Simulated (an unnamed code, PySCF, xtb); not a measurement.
Breaking the Bi1–H2 bond in BiFH2 (SMILES [F][BiH2]) (multiplicity 1 held, fragments rigid). Energies count from the point at 1.806 Å.
Geometry at that point (charge 0, multiplicity 1):
```json
[
 {"atom": "Bi", "x (Å)": "-0.0977", "y (Å)": "-0.1152", "z (Å)": "0.1228"},
 {"atom": "H", "x (Å)": "-1.5778", "y (Å)": "0.1833", "z (Å)": "-0.8682"},
 {"atom": "H", "x (Å)": "0.3239", "y (Å)": "-1.5108", "z (Å)": "-0.9431"},
 {"atom": "F", "x (Å)": "1.0407", "y (Å)": "1.2094", "z (Å)": "-0.9316"}
]
```

| level | energy at R = 5.779 Å (kcal/mol) | cost |
|---|---|---|
| GFN2-xTB | 84.90 | - |
| U-HF/LANL2DZ | 40.34 | - |
| R-HF/def2-TZVPP | 144.52 | - |
| U-HF/def2-TZVPP | 40.89 | - |
| R-PBE/def2-TZVPP | 89.62 | ×1 |
| U-PBE/def2-TZVPP | 61.74 | - |
| R-r2SCAN/def2-TZVPP | 97.80 | ×2 |
| R-B3LYP/def2-TZVPP | 100.06 | ×0.8 |
| U-B3LYP/def2-TZVPP | 62.97 | - |
| U-wB97X-V/def2-TZVPP | 63.32 | - |
| R-MP2/def2-TZVPP | 78.16 | - |
| U-MP2/def2-TZVPP | 57.98 | - |
| U-SCS-MP2/def2-TZVPP | 60.59 | - |
| R-CCSD/def2-TZVPP | 70.77 | - |
| U-CCSD/def2-TZVPP | 61.17 | - |
| R-CCSD(T)/def2-TZVPP | 51.11 | ×7 |
| CASSCF(2,2)/def2-TZVPP | 54.44 | - |
| SC-NEVPT2 on CASSCF(2,2)/def2-TZVPP | 58.88 | - |
| FIC-NEVPT4(SD) on CASSCF(2,2)/def2-TZVPP | 61.36 | - |
| FIC-MRCISD+Q on CASSCF(2,2)/def2-TZVPP | 61.98 | - |

The rows run from 40.34 (U-HF/LANL2DZ) to 144.52 kcal/mol (R-HF/def2-TZVPP). In def2-TZVPP the value moves R-HF 144.52, R-MP2 78.16, R-CCSD 70.77, R-CCSD(T) 51.11, a shift of -93.41 from R-HF to R-CCSD(T). At this distance restricted coupled cluster has broken down: R-CCSD ends too high and R-CCSD(T) falls too low (FIC-MRCISD+Q gives 61.98, U-CCSD 61.17), which is a failure of the method on a closed-shell reference and not the bond's true energy. The 3 U-functionals in def2-TZVPP without D3 or D4 span 1.58, from U-PBE to U-wB97X-V.

Restricted levels (R-, RO-) in cc, def2 and unpolarised 6-31G sets keep to the state of the molecule at rest. Unrestricted levels (U-) break spin symmetry where that is lower. Active spaces are followed from a long bond inwards. Curves can end on different states.

Frozen-core correlation. Filled d and f shells under p-block atoms count as core. Rows in LANL2DZ carry no dispersion term and start afresh at each structure. LANL2DZ brings its own core potentials from Na on.

Doubts at one or more of the structures used: a spin-contaminated determinant (U-HF/LANL2DZ, U-HF/def2-TZVPP, U-PBE/def2-TZVPP, U-B3LYP/def2-TZVPP, U-wB97X-V/def2-TZVPP, U-MP2/def2-TZVPP, U-SCS-MP2/def2-TZVPP, U-CCSD/def2-TZVPP); a restricted determinant that unrestricted orbitals would lower (R-HF/def2-TZVPP, R-PBE/def2-TZVPP, R-r2SCAN/def2-TZVPP, R-B3LYP/def2-TZVPP, R-MP2/def2-TZVPP, R-CCSD/def2-TZVPP, R-CCSD(T)/def2-TZVPP); other coupled-cluster roots lie near (R-CCSD/def2-TZVPP, R-CCSD(T)/def2-TZVPP); T1 above 0.05 (R-CCSD/def2-TZVPP, R-CCSD(T)/def2-TZVPP).

Programs: unnamed code; PySCF for LANL2DZ rows; xtb for the GFN methods. Values without a source in brackets are computed. In def2 rows elements past Kr take small-core potentials, without spin–orbit coupling. The GFN methods have no spin term and hold the electronic entropy of 300 K.

Costs are rough ratios of core time to R-PBE/def2-TZVPP (about 2.0 s over the structures, on one shared machine); a dash marks a level with no comparable run of its own.
